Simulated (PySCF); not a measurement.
Magnetic susceptibility: `CC1=CC(C)=[NH]->[Al]([CH3])([CH3])[O]1`, C₇H₁₄AlNO

Cartesian coordinates in Å; atom numbers follow the order of the lines, from 1:
```xyz
24

Al    1.2349    0.1596    0.8724
C     0.9742    0.1324    2.8554
H    -0.0673    0.0303    3.1779
H     1.3476    1.0463    3.3276
H     1.5252   -0.6848    3.3290
C     3.0194    0.1627   -0.0309
H     3.0084   -0.2064   -1.0619
H     3.7501   -0.4461    0.5078
H     3.4516    1.1675   -0.0778
O     0.1501    1.3234    0.1074
C    -0.8958    1.2658   -0.6336
C    -1.5023    2.5736   -1.0576
C    -1.4485    0.0692   -1.0305
C    -0.9185   -1.1782   -0.6562
C    -1.6069   -2.4243   -1.1399
N     0.1438   -1.2953    0.1000
H    -2.3864    2.4274   -1.6698
H    -1.7622    3.1526   -0.1729
H    -0.7638    3.1474   -1.6153
H    -2.3270    0.0810   -1.6542
H    -2.4229   -2.1959   -1.8188
H    -2.0053   -2.9756   -0.2882
H    -0.8932   -3.0704   -1.6502
H     0.3948   -2.2624    0.2804
```

Method: PySCF 2.14.0, GIAO HF/def2-SVP magnetisability, rotational g tensor and spin-rotation constants, non-relativistic, gas phase. Geometry: GFN2-xTB.

(1) How diamagnetic is it, and how anisotropic?

(2) Split it along the inertial axes a, b, c into diamagnetic and paramagnetic parts about the centre of mass, with the quadrupole moment.

(3) And the rotational g tensor?

Results:

(1) Isotropic -1768 × 10⁻³⁰ J/T², or -106.5 × 10⁻⁶ cm³/mol; principal values -1912, -1740, -1652 × 10⁻³⁰ J/T², anisotropy 229 × 10⁻³⁰ J/T² (root of half the summed squared differences of the principal values). The susceptibility is in cgs units.

(2) 
```csv
axis,χ (10⁻⁶ cm³/mol),diamagnetic (10⁻⁶ cm³/mol),paramagnetic (10⁻⁶ cm³/mol),summed x² of all electrons (Å²),quadrupole Θ (D Å)
a,-99.7,-1153.2,1053.5,275.8,-3.12
b,-104.5,-1529.2,1424.6,187.2,+15.37
c,-115.2,-1964.6,1849.4,84.6,-12.26
```
Anisotropies 2χaa − χbb − χcc = +20.2 and 2χbb − χaa − χcc = +5.8 × 10⁻⁶ cm³/mol. Θ is traceless in Buckingham's convention.

(3) 
```tsv
axis	rotational constant (GHz)	g	nuclear part	electronic part
a	1.2630	-0.0108	0.6142	-0.6251
b	0.9185	-0.0105	0.6042	-0.6148
c	0.6855	+0.0008	0.5964	-0.5956
```
Asymmetric top; isotopes 27Al, 12C, 1H, 14N, 16O; no vibrational averaging.

The PySCF run behind this (24 atoms in its input) took 31 s of wall time on one thread of Arm Neoverse V2, with a peak memory of 0.98 GiB. The host was shared, so the time is rough.
